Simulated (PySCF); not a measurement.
BiF2, doublet, at a GFN2-xTB geometry (such geometries of metal compounds can be far from the true shape) (the spin is typed, not shown lowest) (core potentials on Bi). Base run: R2SCAN/def2-SVP in PySCF.

Input for PySCF:
```python
from pyscf import gto, scf, dft

mol = gto.M(
    atom='''
Bi    0.216769    0.097440    0.087845
F    -1.134295    0.716721   -1.365955
F    -0.864801   -1.615338    0.555832
''',
    basis='def2-svp',
    ecp={'Bi': 'def2-svp'},
    charge=0,
    spin=1,
    verbose=4,
)

mf = dft.UKS(mol)
mf.xc = 'r2scan'
mf.kernel()
```

Each row names what was changed in the base input (with any setting that the change needs).

```
change                             ΔE vs base (kcal/mol)  <S^2>  SCF cycles        outcome
---------------------------------  ---------------------  -----  ----------  -------------
base                                               0.000  0.753          12      converged
charge = 0; multiplicity = 4                       125.7  3.757          18      converged
charge = 1; multiplicity = 1                       197.9  0.000          10      converged
charge = 0; multiplicity = 6                           -      -          29  not converged
reference = restricted open-shell                    [?]  0.750          11      converged
charge = -1; multiplicity = 1                     -18.48  0.000          11      converged
charge = 1; multiplicity = 3                           -      -          19  not converged
charge = 2; multiplicity = 2                           -      -          15  not converged
```

Q: Fill in the missing entry.

A: 
- reference = restricted open-shell, ΔE vs base (kcal/mol): 0.68

Open shells are given as the SCF converged; they aren't shown to be the lowest states, and a large step between rows can be another state.

All states are at the same geometry, so the differences are vertical. Another spin state of an ion may lie lower. Anions depend strongly on diffuse functions, and one that lies above the neutral species isn't bound at this level. A row whose <S^2> is well above S(S+1) is a mixture of spin states.
